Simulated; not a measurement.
The same ligand exchange along the group O, S, Se.

Program: an electronic-structure code. Geometries: PBE0-D4/def2-TZVP. ΔE: electronic, gas phase. CCSD(T)/CBS adds triple-zeta CCSD(T) − MP2 to the extrapolated MP2 energy (def2 sets, frozen cores). DFT in def2-TZVPP. For Se outer-core shells are correlated without core-valence functions, which leaves a few kJ/mol of doubt a bond. Scalar relativity is left out up to krypton. Each species was taken in one conformer, which may not be the lowest.

```csv
reaction,PBE-D4 (eV),PBE0-D4 (eV),MP2/CBS(def2) (eV),CCSD/CBS(def2) (eV)
`C[SiH2][SiH2]O` + `BNC` → `BN(C)[SiH2]C` + silanol,-0.26,-0.33,-0.62,-0.53
`C[SiH2][SiH2]S` + `BNC` → `BN(C)[SiH2]C` + `[SiH3]S`,-0.16,-0.22,-0.47,-0.41
`C[SiH2][SiH2][SeH]` + `BNC` → `BN(C)[SiH2]C` + `[SiH3][SeH]`,-0.13,-0.19,-0.44,-0.38
```

(1) Give the CCSD(T)/CBS values in the same order. (Estimate.)

Largest T1 diagnostic: 0.012, for `BNC`.

## Answers

(1) Computed: -0.52, -0.40, -0.37 eV.

Wall times of runs on species here: CCSD(T)/def2-TZVPP single point (8 runs), 5.5 s to 13 min each. They ran on 2 to 4 threads of various AMD EPYC and Arm Neoverse processors (where recorded). Some shared hosts; development build.
